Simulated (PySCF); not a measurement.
**Ions at one geometry of Cm(OH)3**

PySCF 2.14.0, UKS PBE0, Cm Stuttgart RSC 1997 with ECP60, O def2-SVP, H def2-SVP; non-relativistic Hamiltonian with scalar-relativistic core potentials where named; density fitting; no spin-orbit coupling; singlets restricted, open shells unrestricted. The geometry is relaxed for charge 0, octet, vacuum:

```xyz
7

Cm    0.0000    0.0000   -0.7140
O     1.9645    0.0000   -0.0140
H     2.7028    0.0000    0.5937
O    -0.9822    1.7013   -0.0140
H    -1.3514    2.3407    0.5937
O    -0.9822   -1.7013   -0.0140
H    -1.3514   -2.3407    0.5937
```

Energies count from the relaxed state; an electron taken off or put on is at rest in vacuum. Charges and spins are Mulliken's.

Q: Order these states by energy, lowest first.
A. charge -1, nonet, vacuum
B. charge 0, octet, vacuum
C. charge +1, nonet, vacuum
D. charge -1, septet, vacuum
E. charge +1, septet, vacuum

A: A (-0.31 eV), D (-0.23 eV), B (0.00 eV), E (9.13 eV), C (9.86 eV).

Q: How do charge and spin on the first atom follow?

A: 
```json
{"state": "charge 0, octet, vacuum", "spin squared": "15.76", "charge on Cm1 (e)": "1.02", "spin on Cm1 (e)": "7.03", "dipole about the centre of mass (D)": "1.75"}
{"state": "charge +1, septet, vacuum", "spin squared": "12.72", "charge on Cm1 (e)": "1.46", "spin on Cm1 (e)": "6.98", "dipole about the centre of mass (D)": "0.47"}
{"state": "charge +1, nonet, vacuum", "spin squared": "20.02", "charge on Cm1 (e)": "1.44", "spin on Cm1 (e)": "6.91", "dipole about the centre of mass (D)": "0.59"}
{"state": "charge -1, septet, vacuum", "spin squared": "12.98", "charge on Cm1 (e)": "0.06", "spin on Cm1 (e)": "5.99", "dipole about the centre of mass (D)": "11.88"}
{"state": "charge -1, nonet, vacuum", "spin squared": "20.01", "charge on Cm1 (e)": "0.07", "spin on Cm1 (e)": "8.06", "dipole about the centre of mass (D)": "10.89"}
```

With an electron taken off (septet, the lower of the two states computed) the charges change, summed by element, by Cm +0.44 e, O +0.37 e, H +0.19 e. The vertical ionisation energy is 9.13 eV, against −ε(HOMO) = 7.02 eV over both spins of the relaxed state. The level lies 2.1 eV too high, as is usual for semilocal functionals and global hybrids, which keep a self-interaction error.

With an electron put on (nonet, the lower of the two states computed) the charges change, summed by element, by Cm -0.95 e, O +0.00 e, H -0.05 e. The vertical electron affinity is 0.31 eV, against −ε(LUMO) = 1.42 eV over both spins of the relaxed state. The basis has no diffuse functions, which an added electron needs. The added electron's level lies above zero.

Open shells may have lower solutions than those found. Spin squared well over S(S+1) tells of spin contamination.

No other spin state of this charge was computed.

Time and hardware: 6 timed runs behind this (inputs of 7 atoms) needed 4.2 to 86 s of wall time each (median 4.5 s), on 4 threads of Arm Neoverse V2. The hosts were shared with other jobs.
